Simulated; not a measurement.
Values are calculated unless marked as measured or tabulated.
The americium ion Am18+, 77 electrons, occupied as [Xe] 4f14 5d9. Code: a radial shooting solver on a logarithmic mesh with Libxc functionals. Model: Dirac Kohn-Sham, PBE, spin-unpolarised, spherical densities, point nucleus; open shells are shared between the two j in proportion to 2j + 1.

Unscreened Slater integrals over Kohn-Sham orbitals (eV). Large and small components are both included.

F0(5d5/2,5d5/2): 31.511
F2(5d5/2,5d5/2): 16.814
F4(5d5/2,5d5/2): 11.582
F0(5d5/2,5d3/2): 31.915
F2(5d5/2,5d3/2): 17.001
G2(5d5/2,5d3/2): 16.941
G4(5d5/2,5d3/2): 11.672
F0(5d5/2,5p3/2): 32.956
F2(5d5/2,5p3/2): 17.504
G1(5d5/2,5p3/2): 22.086
G3(5d5/2,5p3/2): 14.056
F0(5d5/2,5p1/2): 34.300
G3(5d5/2,5p1/2): 12.981
F0(5d3/2,5d3/2): 32.342
F2(5d3/2,5d3/2): 17.234
F0(5d3/2,5p3/2): 33.440
F2(5d3/2,5p3/2): 17.840
G1(5d3/2,5p3/2): 22.640
G3(5d3/2,5p3/2): 14.426
F0(5d3/2,5p1/2): 34.879
G1(5d3/2,5p1/2): 21.623
F0(5p3/2,5p3/2): 34.695
F2(5p3/2,5p3/2): 18.746
F0(5p3/2,5p1/2): 36.360
G2(5p3/2,5p1/2): 18.405
F0(5p1/2,5p1/2): 38.450

The run behind this took 0.18 s on one thread (processor not recorded).
